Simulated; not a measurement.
`C#[C][Al]([F])[F]` + ethane → `[CH3][Al]([F])[F]` + `C#CC`  (formal exchange of groups at the Al–C bond)

Computed with an electronic-structure code on PBE0-D4/def2-TZVP structures; ΔE is electronic, products minus reactants. CBS: MP2 limit from def2 TZ/QZ plus the TZ coupled-cluster correction, frozen cores. This one scheme is used for every species. Functionals use def2-TZVPP.

`C#[C][Al]([F])[F]`:

Cartesian coordinates in Å:
```
C -1.584 -0.838 0.446
C -0.548 -0.290 0.155
Al 1.062 0.562 -0.299
F 2.485 -0.240 -0.240
F 1.084 2.129 -0.765
H -2.499 -1.323 0.703
```

`CC`:

```xyz
8

C    -0.489    0.030   -0.580
C     0.489   -0.030    0.580
H    -0.794   -0.971   -0.897
H    -1.395    0.578   -0.310
H    -0.050    0.529   -1.447
H     0.794    0.971    0.897
H     1.395   -0.578    0.310
H     0.050   -0.529    1.447
```

`[CH3][Al]([F])[F]`:

Z-matrix (Å, degrees):
```
C
Al 1 1.926
H 1 1.091 2 111.8
H 1 1.093 2 110.6 3 120.9
H 1 1.093 2 110.6 3 -120.9
F 2 1.644 1 121.5 3 -179.9
F 2 1.644 1 122.4 3 0.1
```

`C#CC`:

Cartesian coordinates in Å:
```
C -1.253 -0.859 -0.763
C -0.369 -0.253 -0.225
C 0.700 0.479 0.426
H -2.038 -1.396 -1.240
H 1.644 0.344 -0.106
H 0.478 1.549 0.454
H 0.838 0.135 1.454
```

```tsv
level	ΔE (kJ/mol)	difference from CCSD(T)/CBS
LDA (SPW92)	1.8	-24.9
PBE-D4	12.6	-14.1
BLYP-D4	19.3	-7.4
B97M-V	23.2	-3.5
r2SCAN0-D4	19.7	-7.0
CAM-B3LYP-D4	19.0	-7.7
ωB97X-V	20.9	-5.8
PBE	12.4	-14.3
PBE0	15.1	-11.6
BHLYP	23.4	-3.3
RPA@PBE/def2-TZVPP	35.4	8.7
CCSD(T)/def2-SVP	31.3	4.6
MP2/def2-TZVPP	27.7	1.0
SCS-MP2/def2-TZVPP	31.6	4.9
HF/def2-QZVPP	33.4	6.7
SCS-MP2/def2-QZVPP	30.1	3.4
CCSD(T)/CBS	26.7	0
```

Largest T1 diagnostic among the species: 0.014.

In def2-TZVPP, CCSD(T) changes the Hartree–Fock value by −4.4 kJ/mol (the triples alone add −0.0 kJ/mol) and MP2 changes it by −5.9 kJ/mol. At CCSD(T), def2-SVP lies +4.6 kJ/mol from the extrapolated value and def2-TZVPP +2.5 kJ/mol.

CCSD(T)/CBS has its own doubt, a few kJ/mol and more with outer-core shells, so smaller differences from it don't rank the levels.

Wall-clock times of runs on species here (6 to 8 atoms): BLYP-D4/def2-TZVPP single point (4 runs), 0.6 to 2.2 s each on 2 to 4 threads; PBE0-D4/def2-TZVPP single point (4 runs), 0.65 to 2.4 s each on 2 to 4 threads; B3LYP-D4/def2-TZVPP single point (4 runs), 0.9 to 3.3 s each on 2 to 4 threads; wB97X-V/def2-TZVPP single point (4 runs), 2.1 to 7.5 s each on 2 to 4 threads; MP2/def2-QZVPP single point (2 runs), 9 to 13 s each on 2 threads; CCSD(T)/def2-QZVPP single point, 4.8 min on 2 threads. The processor was Arm Neoverse V1 (where recorded). Some hosts were shared with other jobs. The program was a development build.
